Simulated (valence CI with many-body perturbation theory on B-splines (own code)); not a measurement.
**Sensitivity of CI+MBPT for Md⁸⁰⁺**

Calculated by valence CI with perturbative core correlation (CI+MBPT): three valence electrons over a frozen Dirac-Fock core [Ar], a basis of 6 s, 6 p, 5 d, 5 f, 1 g functions for each j, with the one-electron correlation potential Σ1 (screened to all orders), the two-electron term Σ2, the three-electron term Σ3, Breit, model QED; selected single and double excitations, second order for the rest, scaled by the run's own slope (own B-spline code, finite nucleus).

No measured spectrum was set against this ion. As an estimate, large intervals hold to a few tenths of a per cent, small ones and those within an open d or f shell to about a per cent. The list stops below the first excitations out of the core. Only levels of the ground parity were solved; by the run's estimate the other parity begins above the list, which can be wrong where configurations are misplaced.

The reference run has the lowest level (3d3/2^3) J=3/2 and an ionisation energy of 11132.9 eV. Its largest variational space holds 1997 state functions.

Levels are named by their leading jj configuration (3d3/2^4 stands for four electrons in 3d with j = 3/2), which in mixed levels can hold well under half, so a name can repeat and another be missing.

Changed runs:
A. scale of Σ1 1 → 0
B. correlating orbitals by l 3 3 3 3 1 → 1 6 2 0 1; size limit of the variational space 10000 → 1500; second order for the rest on → off
C. scale of Σ1 1 → 0; scale of Σ2 1 → 0; three-electron term on → off
D. start configuration 3d3 → 3d4 (bad on purpose)

Excitation energies of the reference run in cm⁻¹, and shifts in cm⁻¹:

| Level | Reference | A | B | C |
| --- | --- | --- | --- | --- |
| (3d3/2^2 3d5/2) J=5/2 | 2454840 | -5769 | -825 | -12039 |
| (3d3/2^2 3d5/2) J=3/2 | 2526000 | -5781 | -530 | -10718 |
| (3d3/2^2 3d5/2) J=9/2 | 2549930 | -5770 | -967 | -11778 |
| (3d3/2^2 3d5/2) J=7/2 | 2569800 | -5793 | -699 | -10350 |
| (3d3/2^2 3d5/2) J=1/2 | 2590010 | -5795 | -248 | -9025 |
| Ionisation energy (eV) | 11132.9 | -2.9 | -0.28 | -9.6 |

Run D: It gave no result: the electrons of core and valence do not add up to the charge. The program said: "core and valence hold 22 electrons, the ion has 21".

Cost: 4 of the runs behind this needed 12 to 16 s of wall time each, on one thread of Arm Neoverse V1. The hosts were shared, so the times are rough.
